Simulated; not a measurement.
All-electron atom: Rg in [Hg] 5f14 6p5 6d10 7s1 6f1 (a chosen configuration; the ground configuration is not known). All-electron calculation, Dirac Kohn-Sham, BP86, spin-unpolarised, spherical densities, point nucleus; open shells fill j = l - 1/2 first. Program: a radial shooting solver on a logarithmic mesh with Libxc functionals.

Normalised radial functions P(r) = r R(r) (large component), r in bohr:

```
   r/bohr * 6d3/2, o 7s1/2, + 6d5/2 (the largest magnitude, 0.866, reaches the edge; | marks zero, & curves that meet)
0.0007831                             & o
 0.001131                             & o
 0.001648                             & o
 0.002381                             & o
  0.00344                             & o
 0.004971                             & o
 0.007182                             &o
  0.01038                             &
  0.01511                           o |&
  0.02184                          o  |+*
  0.03155                          o  |  +*
  0.04558                             o    +*
  0.06586                             |   o +*
  0.09516                             |  o&
   0.1375                         *&  |
   0.2002                    &   o    |
   0.2893                          + *|   o
    0.418                             |      o   +*
    0.604                      o      |       *+
   0.8727                * o+         |
    1.261  * +                        |      o
    1.836     +*                      |                      o
    2.653               + *           |                   o
    3.834                        +*   |        o
    5.539                            &| o
    8.003                             &
    11.56                             &
    16.84                             &
    24.33                             &
    35.16                             &
    50.79                             &
```

6d3/2: eigenvalue -17.236 eV, 3 radial nodes at r = 0.117, 0.299, 0.705 bohr, <r> = 1.67 bohr, 90 % of the charge inside 2.51 bohr. 7s1/2: eigenvalue -15.979 eV, 6 radial nodes at r = 0.0102, 0.0452, 0.118, 0.255, 0.518, 1.12 bohr, <r> = 2.37 bohr, 90 % of the charge inside 3.43 bohr. 6d5/2: eigenvalue -14.171 eV, 3 radial nodes at r = 0.123, 0.312, 0.737 bohr, <r> = 1.80 bohr, 90 % of the charge inside 2.72 bohr.

Cost: the run behind this took 0.55 s of wall time on one thread of Arm Neoverse V2. The host was shared with other jobs, which can slow a run.
